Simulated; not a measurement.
Consider the redistribution: `C[CH2][AlH][O][SiH3]` + `[SH][Al]([SH])[Br]` → `C[CH2][AlH][Br]` + `[SiH3][O][Al]([SH])[SH]`.

Computed with an electronic-structure code on PBE0-D4/def2-TZVP structures; ΔE is electronic, products minus reactants. CCSD(T)/CBS is the MP2 limit (def2-TZVPP, def2-QZVPP) plus CCSD(T) − MP2 in def2-TZVPP, frozen cores. DFT in def2-TZVPP. For Br outer-core shells are correlated without core-valence functions, which leaves a few kJ/mol of doubt a bond. Scalar relativity is left out up to krypton. Each species was taken in one conformer, which may not be the lowest.

`C[CH2][AlH][O][SiH3]`:

Cartesian coordinates in Å:
```
C -0.876 0.298 -1.651
C 0.597 0.698 -1.586
Al 1.494 0.405 0.121
O 0.631 -0.274 1.404
Si -0.472 -0.938 2.390
H -1.311 0.488 -2.637
H -1.477 0.848 -0.921
H -1.017 -0.764 -1.434
H 0.719 1.758 -1.847
H 1.172 0.166 -2.356
H 3.010 0.768 0.399
H -1.728 -1.246 1.651
H -0.796 -0.002 3.500
H 0.054 -2.204 2.968
```

`[SH][Al]([SH])[Br]`:

Cartesian coordinates in Å:
```
S 0.247 1.212 -1.504
Al -0.145 0.475 0.499
S -0.124 -1.615 1.081
Br -0.606 1.988 2.087
H 0.459 -0.017 -2.005
H 0.170 -2.044 -0.159
```

`C[CH2][AlH][Br]`:

```xyz
10

C     0.976   -0.484    0.753
C     0.305   -0.245   -0.597
Al   -1.376    0.741   -0.596
Br   -2.242    1.434    1.381
H     0.328   -1.044    1.432
H     1.907   -1.048    0.649
H     1.216    0.456    1.255
H     0.982    0.288   -1.278
H     0.108   -1.200   -1.105
H    -2.204    1.102   -1.893
```

`[SiH3][O][Al]([SH])[SH]`:

Cartesian coordinates in Å:
```
Si -0.188 1.782 0.553
O -0.075 0.208 0.162
Al 0.134 -1.355 -0.402
S -0.788 -3.029 0.628
S 1.327 -1.756 -2.171
H 0.302 2.626 -0.569
H 0.632 2.061 1.760
H -1.604 2.131 0.835
H -1.339 -2.217 1.547
H 1.598 -0.450 -2.343
```

```tsv
level	ΔE (kJ/mol)
revPBE-D4	-1.0
BHLYP-D4	-5.1
CAM-B3LYP-D4	-5.2
r2SCAN	-5.0
PBE0	-5.4
RPA@PBE/def2-TZVPP	-4.8
MP2/def2-SVP	-5.4
SCS-MP2/def2-QZVPP	-4.7
```

(1) What does CCSD(T)/CBS give? (Estimate.)

Largest T1 diagnostic among the species: 0.012.

Answers

(1) The calculation gave: -4.6 kJ/mol. The listed levels differ from it by 3.6, -0.5, -0.6, -0.4, -0.8, -0.2, -0.8, -0.1 kJ/mol.

Leaving LDA and LC-ωPBE aside and taking each functional with its dispersion term where it has one, the values, not all of them listed here, spread over 4.7 kJ/mol, from r2SCAN0-D4 to revPBE-D4. In def2-TZVPP, CCSD(T) changes the Hartree–Fock value by +4.1 kJ/mol (the triples alone add +0.9 kJ/mol) and MP2 changes it by +5.0 kJ/mol.

CCSD(T)/CBS has its own doubt, a few kJ/mol and more with outer-core shells, so smaller differences from it don't rank the levels.

Wall times of runs on species here (6 to 14 atoms): revPBE-D4/def2-TZVPP single point (4 runs), 1.1 to 2.5 s each on 2 to 4 threads; LC-wPBE/def2-TZVPP single point, 3 s on 4 threads; BHLYP-D4/def2-TZVPP single point (4 runs), 1.6 to 4.6 s each on 2 to 4 threads; B3LYP-D4/def2-TZVPP single point (4 runs), 2.4 to 7 s each on 2 to 4 threads; PBE0-D4/def2-TZVP relaxation (4 runs), 15 to 97 s each on 2 to 4 threads; PBE0-D4/def2-TZVP vibrational analysis (4 runs), 74 s to 3.3 min each on 2 to 4 threads. The processor was AMD EPYC 7B13 (where recorded). Some hosts were shared, and the program was a development build.
